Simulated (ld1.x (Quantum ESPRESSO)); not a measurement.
**What one change does to a pseudopotential (At (Z = 85), TM semilocal)**

- Element: astatine (At)
- Generator: ld1.x (Quantum ESPRESSO) 7.5
- Type: norm-conserving Troullier–Martins (semilocal form)
- Functional: PBE
- Relativity: scalar-relativistic
- Frozen core: [Xe] 4f14
- Valence charge: 17
- Reference configuration: 5d10 6s2 6p5
- Partial waves: 6s (bound): rc 1.60 bohr; 6p (bound): rc 2.30 bohr; 5d (bound): rc 1.10 bohr
- Local potential: the d channel
- Core correction: none

Change: core correction a·sin(br)/r model core inside 1.22 bohr.

Cutoffs: the cutoffs (Ry, on a coarse ladder) from which the occupation-weighted sum of valence levels, in a spherical-Bessel basis at the reference potential, stays within 10 and 1 mRy of its value at 400 Ry; they do not see the model core or the augmentation charge, which bear on the density cutoff. Errors are all-electron minus pseudo energies relative to the spin-unpolarised reference configuration.

Question: What does the change do?

Answer: The potential gets neither clearly harder nor softer (110 Ry and 160 Ry → 110 Ry and 160 Ry); of the 7 tests that both files solve, the error grows in 4 and shrinks in 0 by more than 15 % and 0.3 meV (median size 3.6 → 6.0 meV); neither file shows a bound ghost. A semilocal file is local in each channel, so a ghost entry of none says nothing of the separable form that plane-wave codes build from it. A model core, the more so a compact one, raises the density cutoff, which this test does not measure.

```tsv
quantity	base	changed
cutoff, loose	110 Ry	110 Ry
cutoff, tight	160 Ry	160 Ry
bound ghosts	none	none
error for 5d10 6s2 6p4, meV [ΔE 10.48 eV]	-3.3	-3.3
error for 5d10 6s2 6p3, meV [ΔE 29.19 eV]	-5.0	-6.0
error for 5d10 6s2 6p2, meV [ΔE 56.81 eV]	-3.6	-9.5
error for 5d10 6s2 6p4.5, meV [ΔE 4.27 eV]	-1.7	-1.7
error for 5d9 6s2 6p6, meV [ΔE 34.75 eV]	-181	-217
error for 5d9 6s2 6p5, meV [ΔE 46.37 eV]	-125	-158
error for 5d10 6s2 6p5.3, meV [ΔE -1.68 eV]	+0.9	+0.9
s: phases at 2.49 bohr within 0.05 rad from the reference energy up to (Ry; the scan ends near 5)	2.1	2.1
p: phases at 2.49 bohr within 0.05 rad from the reference energy up to (Ry; the scan ends near 5)	3.5	3.5
d: phases at 2.49 bohr within 0.05 rad from the reference energy up to (Ry; the scan ends near 5)	to the end of the scan	to the end of the scan
```

Of two timed runs behind this, the shorter took 1.6 s of wall time and the longer 2.8 s, on one thread (processor not recorded).
